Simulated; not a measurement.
Values are calculated unless marked as measured or tabulated.
Cf III, configuration [Rn] 5f10.

Level of theory: Dirac Kohn-Sham, PBE, spin-unpolarised, spherical densities, finite nucleus; open shells fill j = l - 1/2 first; Fermi nuclear charge, rms radius 5.84 fm (estimated from 0.836 A^(1/3) + 0.57 fm) (a radial shooting solver on a logarithmic mesh with Libxc functionals).

Energy parts (eV):
total: -900015.44
kinetic: 1142352.87
electron-nucleus: -2359155.96
Hartree: 331454.25
exchange-correlation: -14666.59

Orbitals (lengths in bohr, moments of r in powers of bohr; <r^-3> diverges for s and p1/2; r(max) is where P^2 peaks):
orbital  occ.  eigenvalue (eV)  <r^-3>      <r^2>    r(max)
1s1/2       2        -135120.6       -  0.0002182  0.007213
2s1/2       2        -25872.11       -   0.003177   0.04398
2p1/2       2        -25038.95       -   0.002152   0.03075
2p3/2       4        -19773.12   44570   0.003309   0.04050
3s1/2       2        -6670.191       -    0.02061    0.1246
3p1/2       2        -6281.585       -    0.01836    0.1148
3p3/2       4        -5048.287   11370    0.02440    0.1340
3d3/2       4        -4433.093    2037    0.01816    0.1025
3d5/2       6        -4192.467    1506    0.01974    0.1075
4s1/2       2        -1769.632       -    0.09429    0.2764
4p1/2       2        -1589.379       -    0.09317    0.2716
4p3/2       4        -1257.718    3108     0.1192    0.3081
4d3/2       4        -971.6746   529.7     0.1167    0.2949
4d5/2       6        -912.1393   380.3     0.1247    0.3050
4f5/2       6        -535.3049   97.58     0.1142    0.2557
4f7/2       8        -518.9900   90.52     0.1179    0.2600
5s1/2       2        -412.9781       -     0.3898    0.5649
5p1/2       2        -339.3954       -     0.4169    0.5772
5p3/2       4        -255.2081   784.1     0.5342    0.6505
5d3/2       4        -147.2105   113.6     0.6536    0.6916
5d5/2       6        -134.7073   80.03     0.7028    0.7149
5f5/2       6         -18.8756   10.27      1.687    0.8644
5f7/2       4         -17.2567   9.149      1.829    0.8830
6s1/2       2         -69.9386       -      1.911     1.191
6p1/2       2         -48.3273       -      2.394     1.293
6p3/2       4         -35.3737   111.9      3.351     1.508
6d3/2       0         -13.5490   7.080      7.932     2.095
6d5/2       0         -12.7989   4.716      8.752     2.211
7s1/2       0         -15.3299       -      12.22     2.979
7p1/2       0         -11.1650       -      17.18     3.523
7p3/2       0          -9.5585   15.28      22.13     4.040

The highest occupied level is 5f7/2 at -17.257 eV. For comparison, the ionisation energy in NIST's Atomic Spectra Database is 22.4 eV (semi-empirical). In exact Kohn-Sham theory the highest level is minus the ionisation energy, but local and semilocal functionals leave it too shallow, through self-interaction and a potential that decays too fast; potentials with the right tail come closer.

Beside tabulated values, note that spin-unpolarised runs miss the spin-polarisation part of the exchange energy of open shells.

The run behind this took 0.35 s of wall time on one thread (processor not recorded).
